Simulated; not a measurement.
Program: an electronic-structure code. Geometries: PBE0-D4/def2-TZVP. ΔE: electronic, gas phase. CCSD(T)/CBS adds triple-zeta CCSD(T) − MP2 to the extrapolated MP2 energy (def2 sets, frozen cores). This one scheme is used for every species. DFT in def2-TZVPP. HSE06 is defined as in plane-wave codes. For Ga outer-core shells are correlated without core-valence functions, which leaves a few kJ/mol of doubt a bond. Scalar relativity is left out up to krypton. One conformer a species, not always the lowest.

`C[CH2][Ga]([F])[F]` + CH₃SH → `C[S][Ga]([F])[F]` + `CC`  (ligand exchange at a Ga–C bond)

| level | ΔE (eV) |
| --- | --- |
| LDA (SPW92) | -0.83 |
| B97M-V | -0.97 |
| PBE0-D4 | -0.91 |
| r2SCAN0-D4 | -0.94 |
| HSE06-D4 | -0.91 |
| RPA@PBE/def2-TZVPP | -0.84 |
| MP2/def2-SVP | -0.96 |
| CCSD/CBS(def2) | -0.85 |

Question: What does CCSD(T)/CBS give? (Best estimate.)

Answer: Computed: -0.86 eV. The listed levels differ from it by 0.03, -0.11, -0.05, -0.08, -0.05, 0.02, -0.10, 0.01 eV.

Largest T1 diagnostic among the species: 0.014.

At CCSD(T), def2-SVP lies −0.10 eV from the extrapolated value and def2-TZVPP −0.03 eV. Leaving LDA and LC-ωPBE aside and taking each functional with its dispersion term where it has one, the values, not all of them listed here, spread over 0.10 eV, from B97M-V to ωB97M-V. LDA lies +0.04 eV from PBE without D4. In def2-TZVPP, CCSD(T) changes the Hartree–Fock value by +0.10 eV (the triples alone add −0.01 eV) and MP2 changes it by +0.09 eV.

CCSD(T)/CBS has its own doubt, a few kJ/mol and more with outer-core shells, so smaller differences from it don't rank the levels.

Wall-clock times of runs on species here (6 to 10 atoms): PBE0-D4/def2-TZVPP single point (4 runs), 0.35 to 3.3 s each; CCSD(T)/def2-SVP single point (4 runs), 0.2 to 10 s each; wB97M-V/def2-TZVPP single point (4 runs), 1.1 to 12 s each; CCSD(T)/def2-TZVPP single point (4 runs), 1.4 s to 3.9 min each. They ran on 2 to 4 threads of various Arm Neoverse and Intel Xeon processors (where recorded). Some hosts were shared with other jobs. The program was a development build.
